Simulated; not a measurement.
## Ligand exchange: GeH2(CH3)Cl + GaF → GeH2(CH3)F + GaCl

Species: GeH2(CH3)Cl, singlet; GaF, singlet; GeH2(CH3)F, singlet; GaCl, singlet. The partners trade Cl for F: Ge–Cl and Ga–F bonds give way to Ge–F and Ga–Cl.

Shapes, held fixed at every level: PBE0-D4/def2-TZVP. Programs: an electronic-structure code. The zero-point and thermal change to 298 K, harmonic and unscaled (PBE0-D4/def2-TZVP), is +0.4 kJ/mol.

**Question.** Estimate ΔH(298 K) of this reaction.

**Answer.** The highest level, CCSD(T)/def2-TZVPP, gives ΔH(298 K) = -4.5 kJ/mol; the levels span -15.8 to -1.8. The column of differences is taken from that level and isn't an error. No measured value is set beside it here. Relativity is left out for Ga, Ge unless named. Correlated rows may include outer-core shells of Ga, Ge, which these sets cover unevenly. Core time is wall time times threads, on shared x86 and Arm servers, and rough.

```csv
level,kind,ΔH(298 K) (kJ/mol),less CCSD(T)/def2-TZVPP,core time (sum over the molecules)
HF/def2-SVP,Hartree–Fock,-15.8,-11.3,–
r2SCAN-D4/def2-TZVPP,meta-GGA,-5.0,-0.5,27 s
B3LYP-D4/def2-TZVPP,global hybrid,-5.7,-1.2,21 s
PBE0-D4/def2-TZVPP,global hybrid,-4.8,-0.3,16 s
r2SCAN0-D4/def2-TZVPP,global hybrid,-6.7,-2.2,28 s
MP2/def2-TZVPP,perturbation theory,-1.8,+2.7,–
CCSD(T)/def2-SVP,coupled cluster or CI,-6.0,-1.5,16 s
CCSD(T)/def2-TZVPP,coupled cluster or CI,-4.5,0.0,4.6 min
```

Run times: 28 timed runs behind this (inputs of 2 to 8 atoms) took 0.65 s to 1.7 min of wall time each (median 2.8 s), on 2 threads of AMD EPYC 7R13 (where recorded). For example: CCSD(T)/def2-SVP single point (4 runs), 0.65 to 3.8 s each; PBE0-D4/def2-TZVP vibrational analysis (4 runs), 9.5 s to 1.7 min each. This isn't a like-for-like benchmark. Some hosts were shared, so the times are rough. The program was a development build.
